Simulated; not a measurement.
Program: an electronic-structure code. Geometries: PBE0-D4/def2-TZVP. ΔE: electronic, gas phase. CCSD(T)/CBS adds triple-zeta CCSD(T) − MP2 to the extrapolated MP2 energy (def2 sets, frozen cores). This one scheme is used for every species. DFT in def2-TZVPP. B3LYP here is the variant with VWN-RPA as its local correlation; programs differ in this. For Ge outer-core shells are correlated without core-valence functions, which leaves a few kJ/mol of doubt a bond. Scalar relativity is left out up to krypton. Each species was taken in one conformer, which may not be the lowest.

Consider the ligand exchange at the Si–O bond: `[F][Al]([Cl])[O][SiH3]` + `[CH3][Ge][OH]` → `[CH3][Ge][O][SiH3]` + `[OH][Al]([F])[Cl]`.

| level | ΔE (kJ/mol) | difference from CCSD(T)/CBS |
| --- | --- | --- |
| r2SCAN-D4 | 9.4 | 0.9 |
| B97M-V | 9.7 | 1.2 |
| r2SCAN0-D4 | 9.9 | 1.4 |
| BHLYP-D4 | 10.2 | 1.7 |
| ωB97X-V | 10.0 | 1.5 |
| BLYP | 10.5 | 2.0 |
| PBE0 | 9.7 | 1.2 |
| B3LYP | 11.1 | 2.6 |
| BHLYP | 12.3 | 3.8 |
| CAM-B3LYP | 11.6 | 3.1 |
| LC-ωPBE | 10.7 | 2.2 |
| RPA@PBE/def2-TZVPP | 10.0 | 1.5 |
| MP2/def2-SVP | 9.9 | 1.4 |
| CCSD/def2-TZVPP | 10.0 | 1.5 |
| CCSD(T)/def2-TZVPP | 9.0 | 0.5 |
| HF/def2-QZVPP | 14.2 | 5.7 |
| CCSD(T)/CBS | 8.5 | 0 |

Largest T1 diagnostic among the species: 0.014.

In def2-TZVPP, CCSD(T) changes the Hartree–Fock value by −4.9 kJ/mol (the triples alone add −1.1 kJ/mol) and MP2 changes it by −6.5 kJ/mol. At CCSD(T), def2-SVP lies +3.2 kJ/mol from the extrapolated value and def2-TZVPP +0.5 kJ/mol. Leaving LDA and LC-ωPBE aside and taking each functional with its dispersion term where it has one, the values, not all of them listed here, spread over 4.2 kJ/mol, from revPBE-D4 to CAM-B3LYP-D4.

CCSD(T)/CBS has its own doubt, a few kJ/mol and more with outer-core shells, so smaller differences from it don't rank the levels.

Wall times of runs on species here (5 to 10 atoms): revPBE-D4/def2-TZVPP single point (4 runs), 1.1 to 3.6 s each on 2 to 4 threads; CAM-B3LYP-D4/def2-TZVPP single point (4 runs), 1.9 to 11 s each on 2 to 4 threads; CCSD(T)/def2-QZVPP single point (2 runs), 3 to 9 s each on one NVIDIA H100 GPU, with 2 threads; PBE0-D4/def2-TZVP vibrational analysis (4 runs), 35 s to 7.9 min each on 2 to 4 threads. They ran on AMD EPYC 7R13 or Arm Neoverse V1 (where recorded). Some hosts and some GPUs were shared, and the program was a development build.
